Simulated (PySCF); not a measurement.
How the electrostatic solvation energy scales with the dielectric constant

System: F₃Te (SMILES F[Te+](F)F), charge +1, singlet, geometry from GFN2-xTB (core potentials on Te). Level: PySCF with M062X/def2-SVP. Sums are taken with unrounded values, so a last digit can differ.

IEF-PCM at a fixed geometry gives E(solvent) - E(gas) = -74.09 kcal/mol in methanol (ε = 32.613). Other solvents: tetrahydrofuran (ε = 7.4257), toluene (ε = 2.3741), n-hexane (ε = 1.8819).

Problem. Estimate the other solvents by scaling with f(ε) = 1 - 1/ε (Born, for a charge).

Solution. f = 0.9693 for methanol; each estimate is -74.09 × f(ε)/0.9693.
| solvent | f(ε) | estimate (kcal/mol) | IEF-PCM run (kcal/mol) |
|---|---|---|---|
| tetrahydrofuran | 0.8653 | -66.14 | -65.35 |
| toluene | 0.5788 | -44.24 | -42.50 |
| n-hexane | 0.4686 | -35.82 | -34.10 |
A sphere with this energy has the Born radius q²f/(2|ΔE|) = 2.17 Å. Cavity and dispersion terms are in neither column.
